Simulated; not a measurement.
Reactions of `OC([SiH3])=CCl`.

Gas-phase electronic energies from the program, PBE0-D4/def2-TZVP geometries. CBS: MP2 limit from def2 TZ/QZ plus the TZ coupled-cluster correction, frozen cores. This one scheme is used for every species. Double bonds are as drawn, so ΔE can hold a change between cis and trans. DFT in def2-TZVPP. One conformer a species, not always the lowest.

```json
{"reaction": "`O/C([SiH3])=C\\Cl` + `CC(O)O` → `OC(O)[SiH3]` + `C/C(O)=C/Cl`", "ωB97X-V (kJ/mol)": "24", "B2PLYP (kJ/mol)": "26", "PBE0-D4 (kJ/mol)": "24"}
{"reaction": "`O/C([SiH3])=C\\Cl` + CH₄ → `C/C=C(\\O)[SiH3]` + HCl", "ωB97X-V (kJ/mol)": "0", "B2PLYP (kJ/mol)": "2", "PBE0-D4 (kJ/mol)": "1"}
{"reaction": "`O/C([SiH3])=C\\Cl` + `CO[SiH](N)N` → `N[SiH](N)O[SiH3]` + `C/C(O)=C/Cl`", "ωB97X-V (kJ/mol)": "-182", "B2PLYP (kJ/mol)": "-185", "PBE0-D4 (kJ/mol)": "-179"}
{"reaction": "`O/C([SiH3])=C\\Cl` + `CCB(F)F` → `FB(F)C[SiH3]` + `C/C(O)=C/Cl`", "ωB97X-V (kJ/mol)": "-40", "B2PLYP (kJ/mol)": "-38", "PBE0-D4 (kJ/mol)": "-41"}
```

Question: Give the CCSD(T)/CBS values in the same order. (Best estimate.)

Answer: The calculation gave: 28, -3, -187, -38 kJ/mol.

Largest T1 diagnostic: 0.013, for `O/C([SiH3])=C\Cl`.

Wall times of runs on species here: PBE0-D4/def2-TZVP vibrational analysis (6 runs), 1.5 s to 2.6 min each. They ran on 2 to 4 threads of Arm Neoverse V1 or Intel Xeon 6975P-C (where recorded). Some shared hosts; development build.
